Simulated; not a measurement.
Program: an electronic-structure code.

input.yaml

```yaml
crystal:
  periodic: [false, false, false]
  atoms:
    - { symbol: B, position_ang: [0.095764, -0.199064, -0.294959] }
    - { symbol: F, position_ang: [0.073923, -0.245258, 1.043782] }
    - { symbol: "N", position_ang: [1.31057, -0.325774, -0.949969] }
    - { symbol: H, position_ang: [2.177295, -0.44301, -0.465704] }
    - { symbol: H, position_ang: [1.39136, -0.28795, -1.944098] }
    - { symbol: H, position_ang: [-0.93843, -0.051347, -0.875997] }
    - { symbol: Cl, position_ang: [0.012035, 2.968419, 1.983759] }
    - { symbol: H, position_ang: [-0.060916, 1.698282, 2.054784] }
basis:
  gaussian: { orbitals: def2-SVP }
hamiltonian:
  xc: hf
neb:
  order_check: false
  images: 3
  f_tol: 0.05
  max_iterations: 8
  climbing: true
  final_atoms:
    - { symbol: H, position_ang: [-0.05987605, 0.84155544, 2.30870962] }
    - { symbol: Cl, position_ang: [0.14907256, 2.15823162, 0.2411186] }
    - { symbol: H, position_ang: [-0.93361822, -0.00271057, -0.67224485] }
    - { symbol: H, position_ang: [2.18565458, 0.45669847, -0.92667827] }
    - { symbol: H, position_ang: [1.33647351, -0.89245395, -1.46358841] }
    - { symbol: "N", position_ang: [1.29971853, 0.005233, -1.02670361] }
    - { symbol: F, position_ang: [-0.03409346, 0.00582021, 2.65276394] }
    - { symbol: B, position_ang: [0.11826954, 0.54192378, -0.56177903] }
  initial_path: idpp
```

Run as:

```bash
$ dft run input.yaml --threads 1 --pin off --max-ram 2048MiB --backend cpu --events-out ev --progress --plain --runs-dir out
```

Does this input run?

The program refused the input.

```
Error: 6 input errors — fix all and re-run
  1. invalid value for `neb.final_atoms`: atom 0 is H but atom 0 of crystal.atoms is B — the final endpoint must list the same atoms in the same order
  2. invalid value for `neb.final_atoms`: atom 1 is Cl but atom 1 of crystal.atoms is F — the final endpoint must list the same atoms in the same order
  3. invalid value for `neb.final_atoms`: atom 2 is H but atom 2 of crystal.atoms is N — the final endpoint must list the same atoms in the same order
  4. invalid value for `neb.final_atoms`: atom 5 is N but atom 5 of crystal.atoms is H — the final endpoint must list the same atoms in the same order
  5. invalid value for `neb.final_atoms`: atom 6 is F but atom 6 of crystal.atoms is Cl — the final endpoint must list the same atoms in the same order
  6. invalid value for `neb.final_atoms`: atom 7 is B but atom 7 of crystal.atoms is H — the final endpoint must list the same atoms in the same order
```

Cost: the run behind this (8 atoms in its input) lasted 0.02 s of wall time on one thread of Arm Neoverse V2. The host was shared, so the time is rough. The program was a development build.
